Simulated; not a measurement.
Reactions of C2H5FS2 (`FCSCS`).

Gas-phase electronic energies from the program, PBE0-D4/def2-TZVP geometries. CCSD(T)/CBS is the MP2 limit (def2-TZVPP, def2-QZVPP) plus CCSD(T) − MP2 in def2-TZVPP, frozen cores. This one scheme is used for every species, atoms too. Functionals use def2-TZVPP. No spin–orbit coupling; open shells (•) take unrestricted orbitals. Spin–orbit coupling would lower the free atoms: a little for C, F, S. Each species was taken in one conformer, which may not be the lowest.

| reaction | CCSD(T)/CBS(def2) (kJ/mol) |
| --- | --- |
| `FCSCS` → `[CH2]` (triplet) + `FCSS` | ? |
| `FCSCS` + `C=N` → `C=NCS` + `FCS` | 15 |
| `FCSCS` + H₂ → `CSCF` + H₂S | ? |
| `FCSCS` + NH₃ → `NCSCF` + H₂S | 33 |
| `FCSCS` → 2 C• + F• + 5 H• + 2 S• | 3488 |
| `FCSCS` → `CC(F)(S)S` | -12 |
| `FCSCS` + H₂ → `CSCS` + H–F | -106 |
| `FCSCS` + SiH₄ → `[SiH3]CSCS` + H–F | ? |
| `FCSCS` + `[NH2][AlH2]` → `[AlH2][NH]CS` + `FCS` | 35 |

(1) Fill in the missing values. (Best estimate.)

Largest T1 diagnostic: 0.012, for `[AlH2][NH]CS`.

Results:

(1) The program gave: `FCSCS` → `[CH2]` (triplet) + `FCSS`: +414.9 kJ/mol; `FCSCS` + H₂ → `CSCF` + H₂S: -67.8 kJ/mol; `FCSCS` + SiH₄ → `[SiH3]CSCS` + H–F: -73.3 kJ/mol.

Wall times of runs on species here (2 to 13 atoms): PBE0-D4/def2-TZVPP single point (18 runs), 0.05 to 5.5 s each; PBE0-D4/def2-TZVP vibrational analysis (16 runs), 0.15 s to 3.7 min each. They ran on 2 to 4 threads of various AMD EPYC, Arm Neoverse and Intel Xeon processors (where recorded). Some hosts were shared with other jobs. The program was a development build.
